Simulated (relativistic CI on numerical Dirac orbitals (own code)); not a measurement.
**Energy levels of Rg³⁶⁺**

Calculated at this level of theory: Dirac-Coulomb-Breit CI, KLI orbitals optimised for each configuration, QED by a radiative potential, unscaled Slater integrals (own radial code, finite nucleus).

Configurations in the expansion (outside the closed core [Kr] 4d10): 4f¹⁴5s²5p⁶5d⁷, 4f¹⁴5s²5p⁶5d⁶5f, 4f¹⁴5s²5p⁵5d⁸, 4f¹⁴5s²5p⁶5d⁶5g, 4f¹⁴5s²5p⁶5d⁶6s, 4f¹⁴5s²5p⁵5d⁷5f, 4f¹⁴5s5p⁶5d⁸, 4f¹⁴5s²5p⁶5d⁵5f6s, 4f¹⁴5s²5p⁶5d⁶6p, 4f¹⁴5s²5p⁵5d⁷5g, 4f¹⁴5s5p⁶5d⁷5f, 4f¹⁴5s²5p⁶5d⁵6s6p, 4f¹⁴5s²5p⁶5d⁶6d, 4f¹⁴5s²5p⁵5d⁷6s, 4f¹⁴5s²5p⁶5d⁶7s, 4f¹³5s²5p⁶5d⁸, 4f¹⁴5s²5p⁶5d⁵6s², 4f¹⁴5s²5p⁶5d⁴5f6s², 4f¹⁴5s²5p⁶5d⁴5g6s², 4f¹⁴5s²5p⁵5d⁵5f6s², 4f¹⁴5p⁶5d⁹, 4f¹⁴5p⁵5d¹⁰, 4f¹⁴5p⁵5d⁹5f, 4f¹⁴5p⁶5d⁸6s, 4f¹⁴5p⁵5d⁹6s, 4f¹⁴5p⁵5d⁸5f6s. Double excitations out of closed p, d and f shells are left out; levels of such configurations are missing from the list, as are those of other unlisted configurations, and high levels can miss mixing partners. These lack a partner that the ground configuration has and come out too high: 4f¹⁴5s²5p⁵5d⁷5g, 4f¹³5s²5p⁶5d⁸.

The lowest level is 4f¹⁴5s²5p⁶5d⁷ ⁴F9/2, with 54 % of that term; Hund's rules for 4f¹⁴5s²5p⁶5d⁷ give ⁴F with J = 9/2, in agreement.

| No. | Configuration | Term | J | E (eV) | % | Next component (%) | Landé g |
| --- | --- | --- | --- | --- | --- | --- | --- |
| 1 | 4f¹⁴5s²5p⁶5d⁷ | ⁴F | 9/2 | 0.000 | 54 | 38 ²G | 1.215 |
| 2 | 4f¹⁴5s²5p⁶5d⁷ | ²P | 3/2 | 4.158 | 49 | 29 ²D | 1.210 |
| 3 | 4f¹⁴5s²5p⁶5d⁷ | ²D | 5/2 | 7.170 | 51 | 23 ⁴P | 1.215 |
| 4 | 4f¹⁴5s²5p⁶5d⁷ | ⁴F | 7/2 | 34.976 | 82 | 15 ²G | 1.179 |
| 5 | 4f¹⁴5s²5p⁶5d⁷ | ⁴F | 9/2 | 37.230 | 39 | 37 ²H | 1.119 |
| 6 | 4f¹⁴5s²5p⁶5d⁷ | ⁴P | 3/2 | 38.274 | 37 | 31 ²D | 1.051 |
| 7 | 4f¹⁴5s²5p⁶5d⁷ | ⁴P | 5/2 | 38.775 | 57 | 19 ⁴F | 1.378 |
| 8 | 4f¹⁴5s²5p⁶5d⁷ | ²P | 1/2 | 39.402 | 50 | 49 ⁴P | 1.659 |
| 9 | 4f¹⁴5s²5p⁶5d⁷ | ²H | 11/2 | 40.027 | 99 | 1 4f¹⁴5s²5p⁵5d⁷5f ²H | 1.087 |
| 10 | 4f¹⁴5s²5p⁶5d⁷ | ²F | 7/2 | 42.343 | 59 | 38 ²G | 1.045 |
| 11 | 4f¹⁴5s²5p⁶5d⁷ | ²F | 5/2 | 43.342 | 56 | 35 ²D | 1.018 |
| 12 | 4f¹⁴5s²5p⁶5d⁷ | ²D | 3/2 | 50.112 | 88 | 6 ²P | 0.811 |
| 13 | 4f¹⁴5s²5p⁶5d⁷ | ⁴F | 5/2 | 72.522 | 67 | 29 ²D | 1.087 |
| 14 | 4f¹⁴5s²5p⁶5d⁷ | ⁴P | 3/2 | 73.716 | 37 | 35 ⁴F | 1.143 |
| 15 | 4f¹⁴5s²5p⁶5d⁷ | ²H | 9/2 | 75.580 | 55 | 38 ²G | 1.008 |
| 16 | 4f¹⁴5s²5p⁶5d⁷ | ⁴P | 1/2 | 75.715 | 50 | 49 ²P | 1.670 |
| 17 | 4f¹⁴5s²5p⁶5d⁷ | ²G | 7/2 | 76.344 | 46 | 38 ²F | 1.034 |
| 18 | 4f¹⁴5s²5p⁶5d⁷ | ²D | 5/2 | 84.543 | 66 | 22 ²F | 1.169 |
| 19 | 4f¹⁴5s²5p⁶5d⁷ | ²D | 3/2 | 112.668 | 51 | 27 ⁴F | 0.830 |
| 20 | 4f¹⁴5s²5p⁶5d⁶5f | ⁴G° | 9/2 | 198.811 | 16 | 14 ²G° | 1.143 |
| 21 | 4f¹⁴5s²5p⁶5d⁶5f | ⁴F° | 7/2 | 200.301 | 16 | 14 ²F° | 1.194 |
| 22 | 4f¹⁴5s²5p⁵5d⁸ | ⁴G° | 11/2 | 200.336 | 83 | 11 ²H° | 1.245 |
| 23 | 4f¹⁴5s²5p⁵5d⁸ | ²D° | 5/2 | 201.129 | 36 | 12 ²F° | 1.162 |
| 24 | 4f¹⁴5s²5p⁶5d⁶5f | ⁴H° | 11/2 | 201.694 | 22 | 18 ⁴G° | 1.137 |
| 25 | 4f¹⁴5s²5p⁶5d⁶5f | ⁴D° | 1/2 | 201.732 | 27 | 22 4f¹⁴5s²5p⁵5d⁸ ²P° | 0.768 |
| 26 | 4f¹⁴5s²5p⁵5d⁸ | ⁴F° | 9/2 | 202.906 | 31 | 19 ²G° | 1.157 |
| 27 | 4f¹⁴5s²5p⁶5d⁶5f | ⁴D° | 3/2 | 202.986 | 24 | 20 ⁴F° | 0.978 |
| 28 | 4f¹⁴5s²5p⁶5d⁶5f | ⁴D° | 5/2 | 203.347 | 17 | 14 4f¹⁴5s²5p⁵5d⁸ ²D° | 1.281 |
| 29 | 4f¹⁴5s²5p⁵5d⁸ | ²F° | 7/2 | 203.806 | 46 | 36 ⁴D° | 1.237 |
| 30 | 4f¹⁴5s²5p⁶5d⁶5f | ⁴P° | 3/2 | 203.818 | 19 | 15 ⁴D° | 1.523 |
| 31 | 4f¹⁴5s²5p⁶5d⁶5f | ⁴F° | 5/2 | 204.474 | 22 | 20 ²F° | 1.047 |
| 32 | 4f¹⁴5s²5p⁶5d⁶5f | ⁴H° | 13/2 | 204.827 | 21 | 20 ²I° | 1.112 |
| 33 | 4f¹⁴5s²5p⁶5d⁶5f | ⁴D° | 1/2 | 204.984 | 33 | 23 ²P° | 0.792 |
| 34 | 4f¹⁴5s²5p⁶5d⁶5f | ²G° | 9/2 | 206.526 | 22 | 21 ²H° | 1.065 |
| 35 | 4f¹⁴5s²5p⁶5d⁶5f | ²G° | 7/2 | 207.390 | 20 | 19 ⁴F° | 1.053 |
| 36 | 4f¹⁴5s²5p⁶5d⁶5f | ²F° | 7/2 | 210.236 | 17 | 14 4f¹⁴5s²5p⁵5d⁸ ²F° | 1.171 |
| 37 | 4f¹⁴5s²5p⁶5d⁶5f | ²D° | 3/2 | 211.111 | 22 | 15 ⁴F° | 1.074 |
| 38 | 4f¹⁴5s²5p⁶5d⁶5f | ⁴H° | 13/2 | 211.662 | 36 | 25 ²I° | 1.160 |
| 39 | 4f¹⁴5s²5p⁶5d⁶5f | ⁴I° | 15/2 | 212.854 | 42 | 27 ⁶H° | 1.189 |
| 40 | 4f¹⁴5s²5p⁶5d⁶5f | ²F° | 5/2 | 213.060 | 27 | 22 ⁴G° | 0.954 |
| 41 | 4f¹⁴5s²5p⁵5d⁸ | ²D° | 5/2 | 214.940 | 34 | 10 ²F° | 1.150 |
| 42 | 4f¹⁴5s²5p⁶5d⁶5f | ⁴F° | 7/2 | 215.691 | 16 | 16 4f¹⁴5s²5p⁵5d⁸ ⁴D° | 1.279 |
| 43 | 4f¹⁴5s²5p⁵5d⁸ | ²P° | 3/2 | 215.874 | 50 | 14 ⁴D° | 1.251 |
| 44 | 4f¹⁴5s²5p⁶5d⁶5f | ⁴G° | 11/2 | 215.909 | 38 | 22 ²H° | 1.195 |
| 45 | 4f¹⁴5s²5p⁶5d⁶5f | ⁴F° | 9/2 | 216.452 | 32 | 25 ²G° | 1.193 |
| 46 | 4f¹⁴5s²5p⁶5d⁶5f | ²G° | 9/2 | 218.743 | 18 | 18 ⁴F° | 1.192 |
| 47 | 4f¹⁴5s²5p⁶5d⁶5f | ⁴G° | 11/2 | 221.039 | 17 | 17 ²H° | 1.124 |
| 48 | 4f¹⁴5s²5p⁶5d⁶5f | ⁴D° | 3/2 | 221.322 | 28 | 17 ²D° | 1.185 |
| 49 | 4f¹⁴5s²5p⁶5d⁶5f | ⁴P° | 1/2 | 222.137 | 27 | 23 ⁴D° | 1.320 |
| 50 | 4f¹⁴5s²5p⁶5d⁶5f | ²F° | 5/2 | 223.328 | 22 | 16 ⁴F° | 1.074 |
| 51 | 4f¹⁴5s²5p⁶5d⁶5f | ²D° | 3/2 | 225.064 | 20 | 14 ⁴P° | 1.329 |
| 52 | 4f¹⁴5s²5p⁶5d⁶5f | ²F° | 7/2 | 225.103 | 29 | 22 ⁴D° | 1.168 |
| 53 | 4f¹⁴5s²5p⁶5d⁶5f | ²F° | 5/2 | 226.424 | 21 | 15 ⁴G° | 1.090 |
| 54 | 4f¹⁴5s²5p⁶5d⁶5f | ⁴F° | 7/2 | 227.177 | 21 | 16 ²G° | 1.093 |
| 55 | 4f¹⁴5s²5p⁶5d⁶5f | ⁶G° | 7/2 | 232.527 | 27 | 21 ⁴G° | 1.049 |
| 56 | 4f¹⁴5s²5p⁶5d⁶5f | ⁶F° | 5/2 | 233.224 | 18 | 10 ²F° | 1.134 |
| 57 | 4f¹⁴5s²5p⁶5d⁶5f | ⁴I° | 9/2 | 233.687 | 20 | 19 ⁶G° | 1.053 |
| 58 | 4f¹⁴5s²5p⁶5d⁶5f | ⁶F° | 3/2 | 234.228 | 19 | 19 ⁶D° | 1.277 |
| 59 | 4f¹⁴5s²5p⁶5d⁶5f | ⁶D° | 1/2 | 234.551 | 42 | 26 ⁴P° | 2.225 |
| 60 | 4f¹⁴5s²5p⁶5d⁶5f | ⁴F° | 3/2 | 235.394 | 27 | 20 ⁶G° | 0.705 |
| 61 | 4f¹⁴5s²5p⁶5d⁶5f | ⁴I° | 11/2 | 235.480 | 32 | 19 ⁴H° | 1.059 |
| 62 | 4f¹⁴5s²5p⁶5d⁶5f | ⁴H° | 7/2 | 235.748 | 20 | 14 ⁴F° | 1.108 |
| 63 | 4f¹⁴5s²5p⁶5d⁶5f | ⁴F° | 9/2 | 236.113 | 16 | 14 ⁴H° | 1.140 |
| 64 | 4f¹⁴5s²5p⁵5d⁸ | ⁴F° | 7/2 | 236.615 | 20 | 16 ²F° | 1.159 |
| 65 | 4f¹⁴5s²5p⁵5d⁸ | ⁴G° | 9/2 | 236.808 | 32 | 17 ²G° | 1.132 |
| 66 | 4f¹⁴5s²5p⁶5d⁶5f | ⁴D° | 5/2 | 236.885 | 24 | 14 ⁴P° | 1.326 |
| 67 | 4f¹⁴5s²5p⁶5d⁶5f | ⁴K° | 13/2 | 236.999 | 22 | 22 ⁴I° | 1.064 |
| 68 | 4f¹⁴5s²5p⁵5d⁸ | ²S° | 1/2 | 237.011 | 17 | 15 4f¹⁴5s²5p⁶5d⁶5f ⁴D° | 1.188 |
| 69 | 4f¹⁴5s²5p⁶5d⁶5f | ⁴G° | 11/2 | 237.312 | 27 | 21 ²I° | 1.086 |
| 70 | 4f¹⁴5s²5p⁶5d⁶5f | ⁴H° | 7/2 | 238.074 | 17 | 12 ⁴F° | 1.112 |

Energies count from the lowest computed level; ° marks odd parity.

The mean weight of the leading LS term, summed over parents, in these 70 levels is 35 %, and that of the leading jj configuration (from the same eigenvectors) 82 %, so jj coupling describes them better and the LS labels are nominal.

At this charge energies of transitions that change n are usually good to better than 1 %, and those within a shell (Δn = 0) to a few per cent. Terms inside the open d or f shell come out 10 to 20 % too wide with unscaled integrals.

LS names give the leading component of a level, which can be under half, so a name can repeat, a term be missing and a line seem to break the LS rules.

The calculation behind this needed 14 s of wall time on one thread of Arm Neoverse V1. The host was shared with other jobs, which can slow a run.
